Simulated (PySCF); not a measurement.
Compounds:

A. `C#C/C(C#N)=C/C=C(C=C)C=C`
B. SMILES FC(F)(F)C1CC1
C. SMILES CC(C)(C)/C=N/N

Spectrum 1. ¹H NMR (300 MHz, computed): δ 1.37 (m, 1H), 0.83 (m, 2H), 0.70 (m, 2H). ¹³C{¹H} NMR (computed): δ 136.1 (C, q, J = 337.9 Hz), 16.5 (CH, q, J = 36.2 Hz), 4.3 (CH2, q, J = 1.9 Hz).

Spectrum 2. ¹H NMR (300 MHz, computed): δ 7.66 (d, 1H), 7.01 (m, 1H), 6.88 (m, 1H), 6.82 (d, 1H), 6.30 (m, 1H), 6.09 (m, 1H), 5.99 (m, 1H), 5.98 (m, 1H), 3.08 (s, 1H). ¹³C{¹H} NMR (computed): δ 157.8 (CH), 155.1 (C), 146.3 (CH), 138.7 (CH), 134.7 (CH2), 133.5 (CH2), 133.0 (CH), 120.2 (C), 96.7 (C), 94.1 (CH), 85.3 (C).

Spectrum 3. ¹H NMR (300 MHz, computed): δ 6.78 (s, 1H), 5.09 (br s, 2H), 1.03 (s, 9H). ¹³C{¹H} NMR (computed): δ 146.9 (CH), 36.3 (C), 29.6 (CH3).

Method: coordinates at the GFN2-xTB level, J couplings at B3LYP/pcJ-1 (spin–dipole term left out of most H,H and C,H couplings), PBE0/pcSseg-1 with gauge-including orbitals, in PySCF 2.14 (relativity neglected, in vacuum, averaged over atoms made equivalent by symmetry, fast rotation or ring inversion, single conformer).

Scale: TMS for ¹H (σ = 31.72 ppm), ¹³C (σ = 186.93 ppm) (reference shieldings calculated alike). Multiplet labels drop J under 1 Hz and among equivalent protons, and merge close values. Unscaled 3J(H,H) run several per cent high. Where no couplings were computed, multiplicities follow the n + 1 count of equivalent neighbours, and m marks all less simple cases (inequivalent or close neighbours, rings, F or P nearby). One-bond C–F couplings are unscaled and too large by tens of Hz. Shifts are as computed. Against solution values, carbons near 30 ppm lie about +3 ppm off and those near 130 ppm about +5 ppm. Of 1211 compounds with measured shifts, 218 miss one by over three times the rms of a fit or turn the order of signals round; such compounds aren't used in these exercises. OH and NH positions are gas-phase values without hydrogen bonding to other molecules.

Task: Which spectrum belongs to which compound?

Result: 1–B, 2–A, 3–C.

- Spectrum 1 (B): 3 ¹³C signals; δC 136.1 is a CF3 carbon; δC 16.5 is a three-membered-ring carbon.
- Spectrum 2 (A): 11 ¹³C signals; δC 157.8 is an alkene CH; δC 155.1 is a fully substituted alkene carbon.
- Spectrum 3 (C): 3 ¹³C signals; δC 36.3 is a quaternary sp3 carbon; δC 29.6 is a methyl carbon.

Wall time of the runs: B3LYP/pcJ-1 indirect spin-spin coupling (12 atoms), 32 s; PBE0/pcSseg-1 NMR shielding (3 runs, 12 to 21 atoms), 11 to 69 s each. They ran on one thread of Arm Neoverse N1 or Arm Neoverse V2 (where recorded). This isn't a like-for-like benchmark. Some hosts were shared with other jobs, which can slow a run.
